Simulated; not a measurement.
Md42+, configuration [Kr] 4d10 4f13. Method: scalar-relativistic Kohn-Sham, BLYP, spin-polarised, spherical densities, finite nucleus; open shells are filled with parallel spins first (spin-orbit coupling, left out, can overturn this in heavy ions); Fermi nuclear charge, rms radius 5.89 fm (estimated from 0.836 A^(1/3) + 0.57 fm); computed with a radial shooting solver on a logarithmic mesh with Libxc functionals.

Normalised radial functions P(r) = r R(r), r in bohr:

r	4p down
0.0006419	0.0083
0.0007295	0.0102
0.0008291	0.0125
0.0009424	0.0152
0.001071	0.0186
0.001217	0.0227
0.001384	0.0276
0.001572	0.0337
0.001787	0.0411
0.002015	0.0494
0.00229	0.0601
0.002603	0.0730
0.002958	0.0886
0.003362	0.1074
0.003821	0.1298
0.004343	0.1565
0.004936	0.1881
0.00561	0.2254
0.006377	0.2688
0.007247	0.3190
0.008237	0.3763
0.009362	0.4407
0.01064	0.5117
0.01209	0.5883
0.01374	0.6681
0.01562	0.7480
0.01775	0.8229
0.02018	0.8862
0.02293	0.9295
0.02607	0.9423
0.02939	0.9168
0.0334	0.8386
0.03796	0.6982
0.04315	0.4898
0.04904	0.2147
0.05574	-0.1153
0.06335	-0.4757
0.072	-0.8276
0.08183	-1.1200
0.093	-1.2951
0.1057	-1.2989
0.1201	-1.0950
0.1365	-0.6784
0.1552	-0.0867
0.1764	0.6002
0.2005	1.2712
0.2278	1.8092
0.259	2.1213
0.2943	2.1663
0.3345	1.9664
0.3802	1.5965
0.4286	1.1855
0.4872	0.7694
0.5537	0.4393
0.6293	0.2178
0.7153	0.0924
0.8129	0.0329
0.9239	0.0097
1.05	0.0023
1.193	0.0004
1.356	0.0001
1.542	0.0000

4p down: eigenvalue -2918.0 eV, 2 radial nodes at r = 0.0534, 0.158 bohr, <r> = 0.294 bohr, 90 % of the charge inside 0.422 bohr.

The calculation behind this took 0.22 s on one thread (processor not recorded).
